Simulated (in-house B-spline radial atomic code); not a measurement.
Md⁶⁸⁺: [Ar] 3d10 4s2 4p3

Method: Dirac-Hartree-Fock, average of configuration, Fermi nucleus of rms radius 5.89206 fm. Calculated with an all-electron radial atomic-structure program (B-spline basis).

Z_r = [3n² - l(l+1)]/(2<r>); Z_e = n√(-2ε); the last column is Slater's effective charge. Values are occupation-weighted means over j. An effective charge above Z reflects the relativistic contraction of the inner shells.

```
shell  electrons   ε (eV)  <r> (bohr)     Z_r     Z_e  Slater
   1s          2  -151150     0.01181  127.01  105.40  100.70
   2s          2   -33042     0.04855  123.58   98.56   96.85
   2p          6   -27983     0.04638  107.80   90.70   96.85
   3s          2   -11727      0.1252  107.86   88.08   89.75
   3p          6   -10289      0.1295   96.52   82.50   89.75
   3d         10  -8988.6      0.1196   87.76   77.11   79.85
   4s          2  -5694.4      0.2498   96.09   81.83   74.30
   4p          3  -5159.8       0.262   87.78   77.90   74.30
```

The least bound orbital is 4p3/2 at -4984 eV, and it is also the most diffuse (<r> = 0.271 bohr).

Spin-orbit splittings of the orbital energies (j = l + 1/2 above j = l - 1/2 when positive): 2p 6187 eV, 3p 1532 eV, 3d 294.2 eV, 4p 528.6 eV.

For the 1s electron the small component carries 15.9 % of the norm, the zero-frequency Breit interaction raises the level by 709.3 eV, self-energy by 518.4 eV, and vacuum polarisation lowers it by 149.9 eV.

The density falls to 0.001 bohr⁻³ at 0.6864 bohr; Σ<r²> = 0.71819 bohr² gives, by the non-relativistic formula and without the paramagnetism of open shells, a Langevin diamagnetic susceptibility of -0.5688×10⁻⁶ cm³/mol.

A run of the calculation behind this took 0.59 s (wall time) on one thread (processor not recorded).
